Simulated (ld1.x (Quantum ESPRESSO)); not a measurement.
Pseudopotential generation for Po: RRKJ, PBEsol, scalar-relativistic.

ld1.x (Quantum ESPRESSO) 7.5 was run on this input:

```
&input
   title='Po', zed=84., rel=1, dft='PBESOL', iswitch=3,
   config='[Xe] 4f14 5d10 6s2 6p2.5 6d-2',
   nld=3, rlderiv=2.15, eminld=-4.0, emaxld=5.0, deld=0.02
 /
 &inputp
   pseudotype=2, tm=.false., lloc=-2, rcloc=1.45,
   nlcc=.true., rcore=0.70,
   file_pseudopw='Po.UPF', file_wfcaegen='ae.wfc', file_wfcncgen='nc.wfc', file_beta='beta', file_chi='chi'
 /
3
6S  1  0   2.00   0.00  1.40  1.40  0.0
6P  2  1   2.50   0.00  1.95  1.95  0.0
6D  3  2  -2.00   0.05  1.90  1.90  0.0
 &test
   configts(1)='6s2 6p2.5'
 /
```

Command:

```bash
ld1.x < Po.in > Po.out
```

The program printed (shortened: banner, matrices, multipoles, cross overlaps and the repeated all-electron block are left out):

```
[... start of the log left out ...]
     s(5S/5S) =  1.000000  <r> =   0.8089  <r2> =    0.7324  r(max) =   0.7552
     s(5P/5P) =  1.000000  <r> =   0.9205  <r2> =    0.9540  r(max) =   0.8346
     s(4D/4D) =  1.000000  <r> =   0.4144  <r2> =    0.1980  r(max) =   0.3750
     s(4F/4F) =  1.000000  <r> =   0.4290  <r2> =    0.2191  r(max) =   0.3351
     s(5D/5D) =  1.000000  <r> =   1.1710  <r2> =    1.5780  r(max) =   0.9942
     s(6S/6S) =  1.000000  <r> =   1.9916  <r2> =    4.4500  r(max) =   1.7668
     s(6P/6P) =  1.000000  <r> =   2.5380  <r2> =    7.2688  r(max) =   2.2126

     ------------------------ End of All-electron run ------------------------

     --------------------- Generating NC pseudopotential ---------------------

      Generating local potential from pseudized AE potential:
      Matching radius rcloc =   1.4500
      Enforcing V''(0)=0 (lloc=-2)

      Local pseudo, rcloc= 1.447 Estimated cut-off energy=    15.32 Ry

      Computing core charge for nlcc:

       r > 0.70 : true rho core
       r < 0.70 : rho core = a sin(br)/r    a=  54.84  b=   3.20

      Integrated core pseudo-charge :  28.64
     Message from routine compute phi:
     negative determinant

      ld=   1.182334 f2ae  3.093415 faenor  0.157719
           0        1284        1283   98.907315164541899

 %%%%%%%%%%%%%%%%%%%%%%%%%%%%%%%%%%%%%%%%%%%%%%%%%%%%%%%%%%%%%%%%%%%%%%%%%%%%%%
     Error in routine compute_chi (1):
     n is too large
 %%%%%%%%%%%%%%%%%%%%%%%%%%%%%%%%%%%%%%%%%%%%%%%%%%%%%%%%%%%%%%%%%%%%%%%%%%%%%%

     stopping ...
```

The run stopped because the Bessel-function wave could not be built (negative determinant in compute_phi), and the routine for χ then failed on it.

The run took about 0.13 s on one core of a shared server CPU.
